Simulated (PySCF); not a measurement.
## At(3+) (astatine, charge +3) across methods

[Xe] 4f14 5d10 6s2 6p2, high-spin 3P determinant. Calculation: PySCF 2.14, in aug-cc-pVTZ-DK3 (9s8p6d3f, 84 functions); the spin-free X2C one-electron Hamiltonian (Gaussian nucleus).

```
 method   E (hartree)  mean ε 6s α (eV)  mean ε 6s β (eV)  mean ε 6p α (eV)  Σ⟨r²⟩ (bohr²)   ⟨S²⟩
    PBE     -22869.22           -47.756           -46.240           -33.060          46.66  2.001
    M06     -22869.30           -48.732           -47.415           -33.867          46.79  2.001
   PBE0     -22868.85           -49.688           -47.353           -34.410          46.64  2.002
r2SCAN0     -22868.73           -50.184           -47.420           -34.735          46.62  2.003
 r2SCAN     -22869.04           -48.413           -46.262           -33.500          46.62  2.003
    UHF  -22862.65415           -54.358           -49.339           -37.610          46.95  2.006
```

(1) Estimate the same row for LDA.

Spin-orbit coupling is strong in this species (close to jj coupling), so the high-spin LS determinant is a model state, not a physical level.

## Answers

(1) E (hartree) = -22855.49; mean ε 6s α (eV) = -48.072; mean ε 6s β (eV) = -46.787; mean ε 6p α (eV) = -33.218; Σ⟨r²⟩ (bohr²) = 46.61; ⟨S²⟩ = 2.001.
